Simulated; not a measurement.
Question: These are the eigenvalues of the occupied orbitals of an atom or ion with whole-number occupations (eV). All-electron calculation, scalar-relativistic Kohn-Sham, BLYP, spin-polarised, spherical densities, finite nucleus; Fermi nuclear charge, rms radius of each element as measured or else 0.836 A^(1/3) + 0.57 fm. Program: a radial shooting solver on a logarithmic mesh with Libxc functionals.

orbital  eigenvalue
1s down   -135543.5
1s up     -135543.5
2s up     -26017.12
2s down   -26017.09
2p up     -21117.55
2p down   -21117.53
3s up     -6735.548
3s down   -6734.692
3p up     -5395.060
3p down   -5394.155
3d up     -4340.941
3d down   -4340.226
4s up     -1812.076
4s down   -1811.527
4p up     -1375.162
4p down   -1374.706
4d up     -973.9584
4d down   -973.4483
4f up     -563.1991
4f down   -562.3829
5s up     -450.0165
5s down   -447.3914
5p up     -310.9093
5p down   -307.5678
5d up     -174.8941
5d down   -171.0352
6s up     -101.0569
6s down    -97.8262
6p up      -66.2556
6p down    -63.9534
5f up      -50.2295
5f down    -46.5132

Which element is it, and in what charge state? The configuration may be excited. Open shells, if any, are filled with parallel spins first.

Answer: Z = 98, californium, charge +4: Cf4+ in [Rn] 5f8. The list shows which subshells hold electrons but not how many an open one holds; the 1s level, -4981.1 hartree, gives Z - s = 99.8 by -(Z - s)^2/2, which with screening and relativity narrows Z to a few neighbours, and the depths of the outer levels then fix element, charge and occupations together.

The run behind this needed 0.35 s of wall time on one thread (processor not recorded).
